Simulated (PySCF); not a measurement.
## How good is the calculation?

Bonds (- single, = double, # triple, : aromatic): C1-O2 1.415 Å, O2-C3 1.335 Å, C3=O4 1.206 Å, C3-C5 1.465 Å, C5:C6 1.370 Å, C6:C7 1.422 Å, C7:C8 1.368 Å, C8:O9 1.340 Å, O9:C5 1.352 Å. C1 carries H10, H11, H12; C6 carries H13; C7 carries H14; C8 carries H15.

Published estimates (parent shift plus substituent increments) and measurements: δ ¹H H15 7.60; H13 7.19; H14 6.52 ppm (estimated from measurements, as parent shift plus tabulated substituent increment; solution, not stated per compound (mostly CDCl3 or CCl4); Pretsch, Buehlmann, Badertscher, Structure Determination of Organic Compounds, 4th ed. (2009)).

PySCF calculation with GIAO KT2/pcSseg-1 shieldings and PBE0-D3(BJ)/def2-SVP geometry; rapidly exchanging positions averaged, single conformer, no relativistic terms, in vacuum.

Q: How close does the calculation come?

A: 
Reference values: estimated from measurements, as parent shift plus tabulated substituent increment (solution, not stated per compound (mostly CDCl3 or CCl4); Pretsch, Buehlmann, Badertscher, Structure Determination of Organic Compounds, 4th ed. (2009)).
```json
{"atoms": "H15", "quantity": "δ ¹H", "reference": "7.60", "computed": "7.28"}
{"atoms": "H13", "quantity": "δ ¹H", "reference": "7.19", "computed": "7.25"}
{"atoms": "H14", "quantity": "δ ¹H", "reference": "6.52", "computed": "6.45"}
```

Computed shifts are σ(ref) − σ with the named reference compound (TMS for H and C) calculated as an isolated molecule at the same level.

Q: How far are the unscaled ¹H shifts from the references?

A: Mean signed difference -0.11 ppm, mean absolute 0.15 ppm over 3 comparisons; the largest is -0.32 ppm at H15 (hydrogen on an aromatic CH next to the ring oxygen).

Time and hardware: the KT2/pcSseg-1 NMR shielding run behind this (15 atoms in its input) took 36 s on one thread (processor not recorded).
